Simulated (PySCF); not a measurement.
Al(Cl)3(HOMe) (CH4AlCl3O), SMILES CO.[Al]([Cl])([Cl])[Cl] (of its parts, which are bonded in the computed structure), neutral, multiplicity 1. Atoms are numbered in the order given.

```xyz
10

Al     0.0690    -0.1242     0.2948
Cl    -0.0582     1.9198     0.8581
Cl     1.9602    -1.0589     0.5467
Cl    -1.6946    -1.2582     0.5681
C     -0.6932     0.8521    -2.4261
O      0.1756     0.0182    -1.6289
H     -0.4738     1.9128    -2.2418
H     -1.7150     0.6181    -2.1039
H     -0.5693     0.5911    -3.4851
H      1.0904    -0.0113    -1.9529
```
Charge 0, spin multiplicity 1.

Geometry optimised at B3LYP-D3(BJ)/def2-SVP. The structure was generated by enumeration; whether it is a known compound was not checked.

These are IEF-PCM-M06-2X/def2-SVP (PySCF 2.14.0) values and carry that method's errors.

The values are the electrostatic part of the solvation free energy, E(continuum) − E(gas) at the gas-phase geometry, in a cavity of scaled van der Waals radii (PySCF's table); cavitation and dispersion terms are not included. A continuum can't describe solvent molecules that bind to the metal. In vacuum the orbital gap is 10.38 eV. The dipole moment in vacuum is 6.26 D.

| solvent | ε | ΔG(elec) (kcal/mol) | dipole (D) | gap (eV) |
|---|---|---|---|---|
| water | 78.36 | -12.9 | 7.32 | 11.20 |
| benzene | 2.27 | … | … | … |
| chlorobenzene | 5.70 | -9.9 | 7.07 | 11.11 |

Some entries are withheld; supply them. (Estimate from the structure and the level; the computed values follow.)


- benzene, ΔG(elec) (kcal/mol): -6.0
- benzene, dipole (D): 6.75
- benzene, gap (eV): 10.91
